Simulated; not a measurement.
Species: Ar+. Configuration: [Ne] 3s2 3p4.5 4s0.5 (fractional occupations, a model configuration).

Calculated with a radial shooting solver on a logarithmic mesh with Libxc functionals: non-relativistic Kohn-Sham, PW91, spin-polarised, spherical densities, point nucleus; open shells are filled with parallel spins first.

Energy parts (hartree):
| part | energy |
|---|---|
| total | -526.66084 |
| kinetic | 526.07354 |
| electron-nucleus | -1243.25439 |
| Hartree | 220.86014 |
| exchange-correlation | -30.34012 |

Orbitals (lengths in bohr, moments of r in powers of bohr; r(max) is where P^2 peaks):
orbital  occ.  eigenvalue (hartree)   r(max)     <r^2>      <r>
1s up       1             -114.8899  0.05654  0.009984  0.08621
1s down     1             -114.8773  0.05653  0.009982  0.08620
2s up       1             -11.50090   0.3405    0.2056   0.4163
2s down     1             -11.48939   0.3406    0.2054   0.4161
2p up       3              -9.12306   0.2812    0.1767   0.3771
2p down     3              -9.10717   0.2814    0.1765   0.3770
3s up       1              -1.48903    1.161     2.115    1.354
3s down     1              -1.42099    1.162     2.135    1.359
3p up       3              -0.95319    1.245     2.682    1.509
3p down   1.5              -0.88849    1.249     2.745    1.524
4s up     0.5              -0.27502    3.593     19.24    4.115

The highest occupied level is 4s up at -7.484 eV. Spin moment in Bohr magnetons: 2.

The calculation behind this took 0.11 s of wall time on one thread (processor not recorded).
